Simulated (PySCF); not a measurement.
Does the answer move with the share of exact exchange?

Species: C3H10AlN.
Bonds: C1–C2 (double), C2–C3, C3–Al4, Al4–N5. Hydrogens: H6, H7 on C1; H8 on C2; H9, H10 on C3; H11, H12 on Al4; H13, H14, H15 on N5.

Torsions of this conformer, `[CH2:1]=[CH:2][CH2:3][AlH2-:4][NH3+:5]`: C1–C2–C3–Al4 -96°, C2–C3–Al4–N5 46°.

PySCF, def2-SVPD basis, density fitting, gas phase, PBE0-D3(BJ)/def2-SVP geometry; singlet excitations by full TDDFT with frozen cores, triplets by Tamm–Dancoff TDDFT and ionisation energies by ΔSCF, from the lowest of the holes tried. One functional is left out:

| functional | exact exchange (%) | HOMO energy (eV) | LUMO energy (eV) | lowest singlet excitation (eV) | lowest triplet excitation (eV) | dipole moment (D) | mean polarisability (au) | vertical ionisation energy (eV) |
| --- | --- | --- | --- | --- | --- | --- | --- | --- |
| LDA | 0 | -5.51 | -1.13 | 4.56 | 4.03 | 3.804 | 87.7 | 9.40 |
| PBE | 0 | -5.35 | -0.96 | 4.48 | 3.92 | 3.825 | 85.8 | 8.12 |
| B3LYP | 20 | -6.19 | -0.50 | 4.94 | 3.98 | 3.910 | 82.7 | 8.26 |
| BHandHLYP | 50 | -7.32 | 0.32 | 5.66 | 3.96 | 3.997 | 79.2 | 8.20 |

Q: Predict the row of PBE0 (25 % exact exchange) by straight lines through the other rows, and check it.

A: 
```
                       property   line  computed  computed − line  B3LYP (20 %), for comparison
               HOMO energy (eV)  -6.38     -6.39            -0.01                         -6.19
               LUMO energy (eV)  -0.36     -0.19            +0.17                         -0.50
 lowest singlet excitation (eV)   5.08      5.23            +0.15                          4.94
 lowest triplet excitation (eV)   3.97      3.94            -0.03                          3.98
              dipole moment (D)  3.912     3.925           +0.013                         3.910
       mean polarisability (au)   82.7      82.0             -0.7                          82.7
vertical ionisation energy (eV)   8.41      8.24            -0.17                          8.26
```

Wall times with 15 atoms in the input: TDDFT BHandHLYP/def2-SVPD, 48 s; TDDFT PBE0/def2-SVPD, 79 s; TDDFT B3LYP/def2-SVPD, 83 s; TDDFT LDA/def2-SVPD, 1.8 min; TDDFT PBE/def2-SVPD, 2.4 min. They ran on one thread of Arm Neoverse V1. The times give a sense of scale, and aren't a controlled comparison. The hosts were shared, so the times are rough.
